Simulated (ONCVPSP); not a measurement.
## Pseudopotential generation for curium (Cm): ONCV, LDA (Perdew-Zunger), scalar-relativistic.

Cm, optimised norm-conserving Vanderbilt (ONCV), made with ONCVPSP 4.0.1 (LDA (Perdew-Zunger), scalar-relativistic). Core [Xe] 4f14 5d10, reference 5f6.5 6s2 6p6 6d1.5 7s2. Waves: 6s+7s: rc 1.75 bohr, ncon 4, nbas 8, qcut 4.4 1/bohr, 2 projectors; 6p: rc 2.65 bohr, ncon 4, nbas 8, qcut 4 1/bohr, 2 projectors, debl 2 Ha; 6d: rc 3.85 bohr, ncon 4, nbas 8, qcut 3.4 1/bohr, 2 projectors, debl 0.6 Ha; 5f: rc 1.80 bohr, ncon 5, nbas 10, qcut 6.7 1/bohr, 3 projectors, debl 0.5 Ha. Local part: polynomial inside 1.40 bohr (lpopt 5, dvloc0 -1 Ha). Core correction: polynomial model core, fcfact 0.2.

Poles of the logarithmic derivatives, all-electron (AE) and pseudo (PS). s: poles at -1.1 (AE) and -1.1, -0.8 (PS) Ha. p: poles at -0.8, 2.8 (AE) and -0.8, 2.1, 3.0 (PS) Ha. d: poles at 0.0, 1.5, 4.0 (AE) and 0.0, 1.6, 1.9, 4.5 (PS) Ha. f: poles at 0.1 (AE) and -1.3, 0.1 (PS) Ha. Test radii: s 1.78, p 2.69, d 3.90, f 1.82 bohr.

* Cutoffs needed: 125 Ha and 137 Ha (the cutoffs (Ha) at which the residual kinetic energy of the hardest occupied pseudo-wave falls to 1 and 0.1 mHa per electron)
* Ghost test: ghosts flagged at negative energy: s at -22.9 eV, f at -32.5 eV; GHOST(+) flagged for d at 51.0 eV, p at 57.4 eV; a true bound ghost makes a file unfit for plane-wave use
* Largest excitation error: +21 meV (all-electron minus pseudo) for 5f7 6s2 6p6 6d2 7s0, out of 4 test configurations
* rms error of d²Exc/dni dnj: 4.83 mHa without and 1.72 mHa with the model core

Timing: the ONCVPSP run behind this needed 6 s on one thread (processor not recorded).
